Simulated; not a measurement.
C6H14Te, charge -1, doublet, at the geometry of the source list (a state made from the parent by changing its charge; the spin is typed, not shown lowest) (core potentials on Te) (a gas-phase anion, which may not be bound at this level). Base run: B3LYP/def2-SV(P).

The program was given this input:
Input:
```yaml
crystal:
  periodic: [false, false, false]
  atoms:
    - {symbol: C, position_ang: [2.04190000, 1.08340000, 0.36240000]}
    - {symbol: C, position_ang: [1.56720000, -0.35550000, 0.29590000]}
    - {symbol: C, position_ang: [2.73190000, -1.31130000, 0.11790000]}
    - {symbol: Te, position_ang: [0.10440000, -0.66100000, -1.32000000]}
    - {symbol: C, position_ang: [-1.60910000, -0.05630000, -0.07860000]}
    - {symbol: C, position_ang: [-1.93160000, 1.41670000, -0.24290000]}
    - {symbol: C, position_ang: [-2.81450000, -0.92030000, -0.39800000]}
    - {symbol: H, position_ang: [2.56890000, 1.35590000, -0.54930000]}
    - {symbol: H, position_ang: [2.72300000, 1.21510000, 1.20290000]}
    - {symbol: H, position_ang: [1.20730000, 1.76640000, 0.49690000]}
    - {symbol: H, position_ang: [1.03350000, -0.60130000, 1.21560000]}
    - {symbol: H, position_ang: [2.40110000, -2.34420000, 0.19510000]}
    - {symbol: H, position_ang: [3.48590000, -1.13510000, 0.88490000]}
    - {symbol: H, position_ang: [3.19960000, -1.17140000, -0.85430000]}
    - {symbol: H, position_ang: [-1.29010000, -0.24610000, 0.94740000]}
    - {symbol: H, position_ang: [-1.07310000, 2.03840000, 0.00230000]}
    - {symbol: H, position_ang: [-2.23110000, 1.63130000, -1.26640000]}
    - {symbol: H, position_ang: [-2.75180000, 1.69740000, 0.41820000]}
    - {symbol: H, position_ang: [-2.58130000, -1.97550000, -0.27660000]}
    - {symbol: H, position_ang: [-3.14280000, -0.75580000, -1.42220000]}
    - {symbol: H, position_ang: [-3.63950000, -0.67090000, 0.26900000]}
basis:
  gaussian:
    orbitals: def2-SV_P_.json
hamiltonian:
  xc: b3lyp
total_charge: -1
magnetization: {spin_polarized: true, initial_magnetization: 1}
```
The basis file holds def2-SV(P) in the JSON format of the Basis Set Exchange.

Each row names what was changed in the base input (with any setting that the change needs).

```json
[
 {"change": "base", "ΔE vs base (kcal/mol)": "0.000", "<S^2>": "0.753"},
 {"change": "charge = 0; multiplicity = 3", "ΔE vs base (kcal/mol)": "46.14", "<S^2>": "2.003"},
 {"change": "charge = -1; multiplicity = 6", "ΔE vs base (kcal/mol)": "234.0", "<S^2>": "8.756"},
 {"change": "reference = restricted open-shell", "ΔE vs base (kcal/mol)": "0.371", "<S^2>": "0.750"},
 {"change": "charge = 1; multiplicity = 2; reference = restricted open-shell", "ΔE vs base (kcal/mol)": "142.4", "<S^2>": "0.750"},
 {"change": "charge = 1; multiplicity = 2", "ΔE vs base (kcal/mol)": "141.9", "<S^2>": "0.753"},
 {"change": "charge = 0; multiplicity = 1", "ΔE vs base (kcal/mol)": "-30.48", "<S^2>": "0.000"},
 {"change": "charge = -1; multiplicity = 4", "ΔE vs base (kcal/mol)": "89.4", "<S^2>": "3.754"},
 {"change": "charge = -2; multiplicity = 1", "ΔE vs base (kcal/mol)": "147.8", "<S^2>": "0.000"}
]
```

All states are at the same geometry, so the differences are vertical. Another spin state of an ion may lie lower. Anions depend strongly on diffuse functions, and one that lies above the neutral species isn't bound at this level. A row whose <S^2> is well above S(S+1) is a mixture of spin states.
